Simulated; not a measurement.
Reactions of BF5Si (`FB(F)[Si](F)(F)F`).

Isolated molecules relaxed with PBE0-D4/def2-TZVP; ΔE leaves out vibrations. CCSD(T)/CBS is the MP2 limit (def2-TZVPP, def2-QZVPP) plus CCSD(T) − MP2 in def2-TZVPP, frozen cores. This one scheme is used for every species. DFT in def2-TZVPP. For Br, Ge, Se outer-core shells are correlated without core-valence functions, which leaves a few kJ/mol of doubt a bond. Scalar relativity is left out up to krypton. One conformer a species, not always the lowest.

```csv
reaction,LDA (SPW92) (kJ/mol),ωB97X-V (kJ/mol),CCSD/CBS(def2) (kJ/mol),CCSD(T)/CBS(def2) (kJ/mol)
`FB(F)[Si](F)(F)F` + H₂O → `OB(F)F` + `F[SiH](F)F`,-161,-161,-166,-163
`FB(F)[Si](F)(F)F` + H₂O → `O[Si](F)(F)F` + `FBF`,-136,-146,-154,-150
`FB(F)[Si](F)(F)F` + `[GeH3][Br]` → `F[Si](F)(F)[GeH3]` + `FB(F)Br`,-38,-21,-24,-27
`FB(F)[Si](F)(F)F` + H₂Se → `F[Si](F)(F)[SeH]` + `FBF`,-81,-86,-93,-93
`FB(F)[Si](F)(F)F` + CH₃OH → `COB(F)F` + `F[SiH](F)F`,-165,-164,-171,-169
`FB(F)[Si](F)(F)F` + `C=N` → `C=NB(F)F` + `F[SiH](F)F`,-104,-95,-100,-98
`FB(F)[Si](F)(F)F` + `F[Si](F)(F)S` → `F[Si](F)(F)S[Si](F)(F)F` + `FBF`,-77,-84,-87,-89
`FB(F)[Si](F)(F)F` + `CC(C)(C)N` → `CC(C)(C)N[Si](F)(F)F` + `FBF`,-105,-111,-117,-116
`FB(F)[Si](F)(F)F` + CH₃NH₂ → `CN[Si](F)(F)F` + `FBF`,-104,-109,-117,-115
`FB(F)[Si](F)(F)F` + H₂S → `FB(F)S` + `F[SiH](F)F`,-94,-92,-95,-96
```

Largest T1 diagnostic: 0.013, for `C=NB(F)F`.

Wall-clock times of runs on species here: PBE0-D4/def2-TZVP vibrational analysis (22 runs), 0.8 s to 5.1 min each. They ran on 2 to 4 threads of various AMD EPYC, Arm Neoverse and Intel Xeon processors (where recorded), plus one NVIDIA H100 GPU for one of the runs. Some shared hosts and GPUs; development build.
